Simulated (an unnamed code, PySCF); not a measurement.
H2Cl2InN (SMILES [NH2][In]([Cl])[Cl]), singlet, geometry from GFN2-xTB (such geometries of metal compounds can be far from the true shape) (all electrons, no relativity). Base run: CASSCF(4,5)/STO-3G (PySCF).

Input for PySCF:
```python
from pyscf import gto, scf, mcscf
import numpy

mol = gto.Mole()
mol.atom = '''
    In    0.180475   -0.077958    0.102750
    Cl   -1.691108   -1.385767   -0.105756
    Cl    0.221135    1.977055   -0.913091
    N     1.684425   -0.622894    1.395144
    H     2.574536   -0.237880    1.092256
    H     1.780750   -1.633812    1.427387
'''
mol.basis = 'sto-3g'
mol.charge = 0
mol.spin = 0
mol.verbose = 4
mol.build()

mf = scf.RHF(mol)
mf.kernel()
mc = mcscf.CASSCF(mf, 5, 4)
mc.fix_spin_(ss=0.0)
mc.kernel()
occ = numpy.linalg.eigvalsh(mc.fcisolver.make_rdm1(mc.ci, mc.ncas, mc.nelecas))[::-1]
ss = mc.fcisolver.spin_square(mc.ci, mc.ncas, mc.nelecas)[0]
print('natural occupations', occ.round(4), ' <S^2>', round(ss, 4))
```

Programs used: unnamed code, PySCF; a row that names a program was run with it.

The base run was repeated with changes; each row names its change, and settings that it needs were set with it.

| change | ΔE vs base (kcal/mol) | natural occupations | <S^2> of the state | outcome |
|---|---|---|---|---|
| base | 0.000 | 1.99 1.97 0.03 0.01 0.00 | 0.00 | converged |
| active space = 4 electrons, 3 orbitals | 3.39 | 2.00 1.97 0.03 | 0.00 | converged |
| correction = SC-NEVPT2 | (withheld) | 1.99 1.97 0.03 0.01 0.00 | 0.00 | converged |
| solver = newton | -11.27 | 1.98 1.97 0.03 0.02 0.00 | 0.00 | converged |
| fix_spin_ = off | 0.000 | 1.99 1.97 0.03 0.01 0.00 | 0.00 | converged |
| orbitals = fixed (CASCI) | 11.21 | 2.00 2.00 0.00 0.00 0.00 | 0.00 | converged |
| conv_tol = 1e-5 | 0.091 | 1.99 1.97 0.03 0.01 0.00 | 0.00 | converged |
| active space = 10 electrons, 9 orbitals | - | - | - | not converged |
| code = unnamed | -11.27 | - | - | converged |
| state_average = 2 states | (withheld) | - | - | converged |
| orbitals = fixed (CASCI); correction = SC-NEVPT2 | (withheld) | 2.00 2.00 0.00 0.00 0.00 | 0.00 | converged |

Question: Fill in the missing entries.

Answer: 
- correction = SC-NEVPT2, ΔE vs base (kcal/mol): -40.79
- state_average = 2 states, ΔE vs base (kcal/mol): 7.18
- orbitals = fixed (CASCI); correction = SC-NEVPT2, ΔE vs base (kcal/mol): -37.19

Active orbitals are taken around the Fermi level unless the row says otherwise; CASSCF can end in different local minima, and two programs can end on different orbitals. State-averaged rows give the lowest state.
